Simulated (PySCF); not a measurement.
C₄H₉, charge +1, singlet, geometry from GFN2-xTB (a state made from the parent by changing its charge); SA2-CASSCF(6,6)/STO-3G run with PySCF.

The PySCF input:
```python
from pyscf import gto, scf, mcscf
import numpy

mol = gto.M(
    atom='''
C    -0.33367369    1.40776016   -0.05849622
C     0.00000000    0.00000000   -0.00000000
C     1.36861445   -0.41050607    0.23436692
C    -1.03494076   -0.99725409   -0.17587071
H     0.27397490    1.90194921   -0.82483171
H    -0.01490138    1.90370246    0.86516777
H    -1.38693174    1.60583294   -0.23873802
H     2.06448671    0.41586491    0.35245699
H     1.70398747   -1.06581064   -0.57731686
H     1.41511119   -1.06405738    1.11268261
H    -1.54464795   -0.83876845   -1.13285064
H    -0.67755497   -2.02169785   -0.11371898
H    -1.83352424   -0.83701520    0.55714883
''',
    basis='sto-3g',
    charge=1,
    verbose=4,
)

mf = scf.RHF(mol)
mf.kernel()
mc = mcscf.CASSCF(mf, 6, 6)
mc.fix_spin_(ss=0.0)
mc = mc.state_average_([0.5, 0.5])
mc.kernel()
```

It wrote (shortened):

```
PySCF version 2.14.0

[INPUT] verbose = 4
[INPUT] num. atoms = 13
[INPUT] num. electrons = 32
[INPUT] charge = 1
[INPUT] spin (= nelec alpha-beta = 2S) = 0
[INPUT] symmetry False subgroup None
[INPUT] Mole.unit = angstrom
[INPUT] Symbol           X                Y                Z      unit          X                Y                Z       unit  Magmom
[...]
nuclear repulsion = 128.05498558543
number of shells = 21
number of NR pGTOs = 87
number of NR cGTOs = 29
basis = sto-3g
ecp = {}

******** <class 'pyscf.scf.hf.RHF'> ********
method = RHF
initial guess = minao
damping factor = 0
level_shift factor = 0
DIIS = <class 'pyscf.scf.diis.CDIIS'>
diis_start_cycle = 1
diis_space = 8
diis_damp = 0
SCF conv_tol = 1e-09
SCF conv_tol_grad = None
SCF max_cycles = 50
direct_scf = True
direct_scf_tol = 1e-13
Set gradient conv threshold to 3.16228e-05
Initial guess from minao.
init E= -155.538443641975
[...]
cycle= 1 E= -154.576013106563  delta_E= 0.962  |g|= 0.372  |ddm|= 3.98
[...]
cycle= 2 E= -154.624600690242  delta_E= -0.0486  |g|= 0.092  |ddm|= 0.628
[...]
cycle= 3 E= -154.628532078433  delta_E= -0.00393  |g|= 0.0307  |ddm|= 0.147
[...]
cycle= 4 E= -154.629024637312  delta_E= -0.000493  |g|= 0.00564  |ddm|= 0.0606
[...]
cycle= 5 E= -154.629050182917  delta_E= -2.55e-05  |g|= 0.002  |ddm|= 0.0107
[...]
cycle= 6 E= -154.629053461896  delta_E= -3.28e-06  |g|= 8.95e-05  |ddm|= 0.00546
[...]
cycle= 7 E= -154.629053466853  delta_E= -4.96e-09  |g|= 9.02e-06  |ddm|= 0.000222
[...]
cycle= 8 E= -154.629053466891  delta_E= -3.79e-11  |g|= 4.86e-07  |ddm|= 2.03e-05
[...]
Extra cycle  E= -154.629053466891  delta_E=    0  |g|= 1.08e-07  |ddm|= 7.79e-07
converged SCF energy = -154.629053466891

******** <class 'pyscf.mcscf.addons.StateAverageCASSCF'> ********
CAS (3e+3e, 6o), ncore = 13, nvir = 10
max_cycle_macro = 50
max_cycle_micro = 4
conv_tol = 1e-07
conv_tol_grad = None
orbital rotation max_stepsize = 0.02
orbital rotation threshold for CI restart = 0.01
augmented hessian ah_max_cycle = 30
augmented hessian ah_conv_tol = 1e-12
augmented hessian ah_linear dependence = 1e-14
augmented hessian ah_level shift = 1e-08
augmented hessian ah_start_tol = 2.5
augmented hessian ah_start_cycle = 3
augmented hessian ah_grad_trust_region = 3
kf_trust_region = 3
kf_interval = 4
ci_response_space = 4
ci_grad_trust_region = 3
with_dep4 0
natorb = False
canonicalization = True
sorting_mo_energy = False
ao2mo_level = 2
internal_rotation = False
******** <class 'pyscf.mcscf.addons.StateAverageSpinPenaltyFCISolver'> ********
max. cycles = 50
conv_tol = 1e-08
davidson only = True
linear dependence = 1e-12
level shift = 0.001
max iter space = 12
nroots = 2
pspace_size = 400
spin = None
State-average over 2 states with weights [0.5, 0.5]
CASCI E = -154.485993319205  S^2 = 0.0000000
Set conv_tol_grad to 0.000316228
macro iter   1 ( 21 JK    4 micro), CASSCF E = -154.505060073313  dE = -1.90667541e-02  S^2 = 0.0000000
               |grad[o]|=0.133  |ddm|=0.051  |maxRot[o]|=0.233
macro iter   2 ( 21 JK    4 micro), CASSCF E = -154.511806473130  dE = -6.74639982e-03  S^2 = 0.0000000
               |grad[o]|=0.0562  |ddm|=0.0279  |maxRot[o]|=0.249
macro iter   3 ( 21 JK    4 micro), CASSCF E = -154.518917858894  dE = -7.11138576e-03  S^2 = 0.0000000
               |grad[o]|=0.0356  |ddm|=0.026  |maxRot[o]|=0.216
macro iter   4 ( 21 JK    4 micro), CASSCF E = -154.523815667209  dE = -4.89780831e-03  S^2 = 0.0000000
               |grad[o]|=0.0207  |ddm|=0.0224  |maxRot[o]|= 0.28
macro iter   5 ( 21 JK    4 micro), CASSCF E = -154.528158847921  dE = -4.34318071e-03  S^2 = 0.0000000
               |grad[o]|=0.0152  |ddm|=0.0174  |maxRot[o]|=0.285
macro iter   6 ( 21 JK    4 micro), CASSCF E = -154.530900560681  dE = -2.74171276e-03  S^2 = 0.0000000
               |grad[o]|=0.012  |ddm|=0.0181  |maxRot[o]|=0.248
macro iter   7 ( 21 JK    4 micro), CASSCF E = -154.532109628214  dE = -1.20906753e-03  S^2 = 0.0000000
               |grad[o]|=0.00841  |ddm|=0.0183  |maxRot[o]|=0.141
macro iter   8 ( 20 JK    4 micro), CASSCF E = -154.532596240439  dE = -4.86612226e-04  S^2 = 0.0000000
               |grad[o]|=0.005  |ddm|=0.00857  |maxRot[o]|=0.0732
macro iter   9 ( 20 JK    4 micro), CASSCF E = -154.532723959328  dE = -1.27718889e-04  S^2 = 0.0000000
               |grad[o]|=0.00216  |ddm|=0.00858  |maxRot[o]|= 0.12
macro iter  10 ( 19 JK    4 micro), CASSCF E = -154.532818096271  dE = -9.41369426e-05  S^2 = 0.0000000
               |grad[o]|=0.00295  |ddm|=0.0223  |maxRot[o]|=0.0734
macro iter  11 ( 18 JK    4 micro), CASSCF E = -154.532900378359  dE = -8.22820883e-05  S^2 = 0.0000000
               |grad[o]|=0.00244  |ddm|=0.0124  |maxRot[o]|=0.0294
macro iter  12 ( 16 JK    4 micro), CASSCF E = -154.532758640662  dE =  1.41737697e-04  S^2 = 0.0000000
               |grad[o]|=0.00148  |ddm|=0.00844  |maxRot[o]|=0.0737
macro iter  13 ( 21 JK    4 micro), CASSCF E = -154.532871524758  dE = -1.12884096e-04  S^2 = 0.0000000
               |grad[o]|=0.002  |ddm|=0.00725  |maxRot[o]|=0.0924
macro iter  14 ( 21 JK    4 micro), CASSCF E = -154.532903437633  dE = -3.19128749e-05  S^2 = 0.0000000
               |grad[o]|=0.0014  |ddm|=0.00897  |maxRot[o]|=0.0256
macro iter  15 (  6 JK    2 micro), CASSCF E = -154.532983932589  dE = -8.04949561e-05  S^2 = 0.0000000
               |grad[o]|=0.00126  |ddm|=0.00437  |maxRot[o]|=0.0356
macro iter  16 ( 20 JK    4 micro), CASSCF E = -154.533020859346  dE = -3.69267565e-05  S^2 = 0.0000000
               |grad[o]|=0.00123  |ddm|=0.00685  |maxRot[o]|=0.0605
macro iter  17 ( 11 JK    3 micro), CASSCF E = -154.533067777164  dE = -4.69178181e-05  S^2 = 0.0000000
               |grad[o]|=0.00148  |ddm|=0.011  |maxRot[o]|=0.0843
macro iter  18 ( 11 JK    3 micro), CASSCF E = -154.533147028167  dE = -7.92510028e-05  S^2 = 0.0000000
               |grad[o]|=0.00219  |ddm|=0.00846  |maxRot[o]|=0.0938
macro iter  19 ( 21 JK    4 micro), CASSCF E = -154.532637290344  dE =  5.09737823e-04  S^2 = 0.0000000
               |grad[o]|=0.0014  |ddm|=0.0186  |maxRot[o]|=0.151
macro iter  20 ( 21 JK    4 micro), CASSCF E = -154.533065843503  dE = -4.28553159e-04  S^2 = 0.0000000
               |grad[o]|=0.00438  |ddm|=0.00591  |maxRot[o]|=0.0661
macro iter  21 ( 20 JK    4 micro), CASSCF E = -154.533294392142  dE = -2.28548639e-04  S^2 = 0.0000000
               |grad[o]|=0.00275  |ddm|=0.00588  |maxRot[o]|=0.0741
macro iter  22 ( 20 JK    4 micro), CASSCF E = -154.533306476585  dE = -1.20844432e-05  S^2 = 0.0000000
               |grad[o]|=0.00136  |ddm|=0.0096  |maxRot[o]|=0.0613
macro iter  23 ( 20 JK    4 micro), CASSCF E = -154.533354265054  dE = -4.77884684e-05  S^2 = 0.0000000
               |grad[o]|=0.00184  |ddm|=0.005  |maxRot[o]|=0.045
macro iter  24 ( 17 JK    4 micro), CASSCF E = -154.533173432061  dE =  1.80832993e-04  S^2 = 0.0000000
               |grad[o]|=0.000879  |ddm|=0.0101  |maxRot[o]|=0.105
macro iter  25 ( 21 JK    4 micro), CASSCF E = -154.533210603402  dE = -3.71713418e-05  S^2 = 0.0000000
               |grad[o]|=0.00226  |ddm|=0.00359  |maxRot[o]|=0.00867
macro iter  26 (  7 JK    2 micro), CASSCF E = -154.533287937481  dE = -7.73340784e-05  S^2 = 0.0000000
               |grad[o]|=0.00107  |ddm|=0.0023  |maxRot[o]|=0.0369
macro iter  27 (  6 JK    2 micro), CASSCF E = -154.533337174781  dE = -4.92372999e-05  S^2 = 0.0000000
               |grad[o]|=0.000575  |ddm|=0.00248  |maxRot[o]|=0.036
macro iter  28 ( 16 JK    4 micro), CASSCF E = -154.533148202588  dE =  1.88972193e-04  S^2 = 0.0000000
               |grad[o]|=0.000663  |ddm|=0.00963  |maxRot[o]|=0.099
macro iter  29 ( 15 JK    4 micro), CASSCF E = -154.533238808479  dE = -9.06058910e-05  S^2 = 0.0000000
               |grad[o]|=0.00187  |ddm|=0.0045  |maxRot[o]|=0.0339
macro iter  30 (  7 JK    2 micro), CASSCF E = -154.533300094055  dE = -6.12855762e-05  S^2 = 0.0000000
               |grad[o]|=0.000683  |ddm|=0.0024  |maxRot[o]|=0.0354
macro iter  31 (  6 JK    2 micro), CASSCF E = -154.533338747425  dE = -3.86533700e-05  S^2 = 0.0000000
               |grad[o]|=0.000663  |ddm|=0.00278  |maxRot[o]|=0.0335
macro iter  32 ( 15 JK    4 micro), CASSCF E = -154.533155404588  dE =  1.83342837e-04  S^2 = 0.0000000
               |grad[o]|=0.000814  |ddm|=0.00948  |maxRot[o]|=0.101
macro iter  33 ( 18 JK    4 micro), CASSCF E = -154.533198936700  dE = -4.35321116e-05  S^2 = 0.0000000
               |grad[o]|=0.00191  |ddm|=0.00437  |maxRot[o]|=0.0138
macro iter  34 (  7 JK    2 micro), CASSCF E = -154.533269260543  dE = -7.03238433e-05  S^2 = 0.0000000
               |grad[o]|=0.000882  |ddm|=0.00211  |maxRot[o]|=0.0352
macro iter  35 (  6 JK    2 micro), CASSCF E = -154.533318805256  dE = -4.95447135e-05  S^2 = 0.0000000
               |grad[o]|=0.000623  |ddm|=0.00265  |maxRot[o]|=0.0354
macro iter  36 ( 16 JK    4 micro), CASSCF E = -154.533132129337  dE =  1.86675919e-04  S^2 = 0.0000000
               |grad[o]|=0.000765  |ddm|=0.0093  |maxRot[o]|=0.0944
macro iter  37 ( 18 JK    4 micro), CASSCF E = -154.533170152081  dE = -3.80227436e-05  S^2 = 0.0000000
               |grad[o]|=0.00175  |ddm|=0.00418  |maxRot[o]|=0.0123
macro iter  38 (  7 JK    2 micro), CASSCF E = -154.533248167862  dE = -7.80157811e-05  S^2 = 0.0000000
               |grad[o]|=0.00091  |ddm|=0.00218  |maxRot[o]|=0.0352
macro iter  39 (  6 JK    2 micro), CASSCF E = -154.533302609317  dE = -5.44414553e-05  S^2 = 0.0000000
               |grad[o]|=0.000646  |ddm|=0.00273  |maxRot[o]|=0.0354
macro iter  40 ( 16 JK    4 micro), CASSCF E = -154.533114307859  dE =  1.88301458e-04  S^2 = 0.0000000
               |grad[o]|=0.000806  |ddm|=0.00925  |maxRot[o]|=0.0918
macro iter  41 ( 19 JK    4 micro), CASSCF E = -154.533141362132  dE = -2.70542726e-05  S^2 = 0.0000000
               |grad[o]|=0.00171  |ddm|=0.0041  |maxRot[o]|=0.0101
macro iter  42 (  7 JK    2 micro), CASSCF E = -154.533226894643  dE = -8.55325114e-05  S^2 = 0.0000000
               |grad[o]|=0.00101  |ddm|=0.0021  |maxRot[o]|=0.0352
macro iter  43 (  6 JK    2 micro), CASSCF E = -154.533285754348  dE = -5.88597045e-05  S^2 = 0.0000000
               |grad[o]|=0.000658  |ddm|=0.00271  |maxRot[o]|=0.0354
macro iter  44 ( 16 JK    4 micro), CASSCF E = -154.533096395758  dE =  1.89358589e-04  S^2 = 0.0000000
               |grad[o]|=0.000823  |ddm|=0.00934  |maxRot[o]|=0.0896
macro iter  45 ( 20 JK    4 micro), CASSCF E = -154.533103720301  dE = -7.32454330e-06  S^2 = 0.0000000
               |grad[o]|=0.00169  |ddm|=0.00387  |maxRot[o]|=0.0123
macro iter  46 (  7 JK    2 micro), CASSCF E = -154.533203892181  dE = -1.00171880e-04  S^2 = 0.0000000
               |grad[o]|=0.0011  |ddm|=0.00193  |maxRot[o]|=0.0352
macro iter  47 (  6 JK    2 micro), CASSCF E = -154.533268123902  dE = -6.42317205e-05  S^2 = 0.0000000
               |grad[o]|=0.000692  |ddm|=0.00273  |maxRot[o]|=0.0354
macro iter  48 (  6 JK    2 micro), CASSCF E = -154.533311881560  dE = -4.37576587e-05  S^2 = 0.0000000
               |grad[o]|=0.00086  |ddm|=0.00384  |maxRot[o]|=0.0356
macro iter  49 ( 14 JK    4 micro), CASSCF E = -154.533348587012  dE = -3.67054517e-05  S^2 = 0.0000000
               |grad[o]|=0.0011  |ddm|=0.00828  |maxRot[o]|=0.0378
macro iter  50 ( 19 JK    4 micro), CASSCF E = -154.533362609605  dE = -1.40225928e-05  S^2 = 0.0000000
               |grad[o]|=0.000892  |ddm|=0.00851  |maxRot[o]|=0.0339
1-step CASSCF not converged,  50 macro (756 JK 170 micro) steps
CASSCF canonicalization
Density matrix diagonal elements [1.99025401 1.91934243 1.55554881 0.50238913 0.01659714 0.01586848]
CASSCF energy = -154.533362609605
CASCI E = -154.533362609605  E(CI) = -11.1451277671987  S^2 = 0.0000000
CASCI state-averaged energy = -154.533362609605
CASCI energy for each state
  State 0 weight 0.5  E = -154.65425452724 S^2 = 0.0000000
  State 1 weight 0.5  E = -154.412470691969 S^2 = 0.0000000
```

Convergence was not reached.
